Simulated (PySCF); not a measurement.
How the method moves the HOMO and LUMO of `CC#CC1=C(F)C1`

Species: C6H5F.
Geometry (PBE0-D3(BJ)/def2-SVP, Å), atoms numbered from 1 in this order:
```
atom  x, y, z in Å
C1     2.7511    0.6602   -0.5484
C2     1.3600    0.4075   -0.2252
C3     0.1919    0.2020    0.0464
C4    -1.1420   -0.0633    0.3430
C5    -2.3515    0.2121    0.7246
F6    -3.2052    1.1067    1.1393
C7    -2.2096   -1.1980    0.3772
H8     3.2060    1.3550    0.1753
H9     3.3366   -0.2723   -0.5371
H10    2.8497    1.1079   -1.5503
H11   -2.6046   -1.5808   -0.5783
H12   -2.1426   -1.9642    1.1671
```

Basis pcSseg-1 throughout (PySCF), one geometry. Geometry: PBE0-D3(BJ)/def2-SVP; no solvent, vibrations or thermal averaging.

Task: How do the orbital energies, the gap and the dipole change with the method?

Result: 
```tsv
method	kind	HOMO (eV)	LUMO (eV)	gap (eV)	μ (D)	SCF cycles
BLYP	GGA	-5.35	-1.36	3.99	1.76	15
PBE	GGA	-5.51	-1.51	4.00	1.77	16
BP86	GGA	-5.61	-1.61	4.00	1.79	16
B3LYP	global hybrid	-6.39	-0.82	5.57	1.87	15
PBE0	global hybrid	-6.60	-0.63	5.97	1.89	14
mPW1PW91	global hybrid	-6.64	-0.66	5.98	1.90	14
wB97X-D	range-separated hybrid	-8.36	1.09	9.45	1.90	14
LC-wPBE	range-separated hybrid	-9.13	1.56	10.69	1.84	15
```

The HOMO spans 3.78 eV, from BLYP down to LC-wPBE, and the gap runs from 3.99 eV (BLYP) to 10.69 eV (LC-wPBE). Over the methods BLYP (0 %), PBE (0 %), BP86 (0 %), B3LYP (20 %), PBE0 (25 %), mPW1PW91 (25 %), a straight line through the gap against the share of exact exchange rises by 0.79 eV for each 10 % (correlation coefficient 1.000). The dipole ranges from 1.76 D (BLYP) to 1.90 D (wB97X-D). This basis has no diffuse functions.

Timing: 8 timed runs behind this (inputs of 12 atoms) took 13 to 23 s of wall time each (median 17 s), on one thread of Arm Neoverse V1. Among them: B3LYP/pcSseg-1 NMR shielding, 13 s; mPW1PW91/pcSseg-1 NMR shielding, 13 s; PBE0/pcSseg-1 NMR shielding, 17 s; BLYP/pcSseg-1 NMR shielding, 18 s; PBE/pcSseg-1 NMR shielding, 21 s; LC-wPBE/pcSseg-1 NMR shielding, 23 s. Each time covers all that its run computed. The hosts were shared with other jobs.
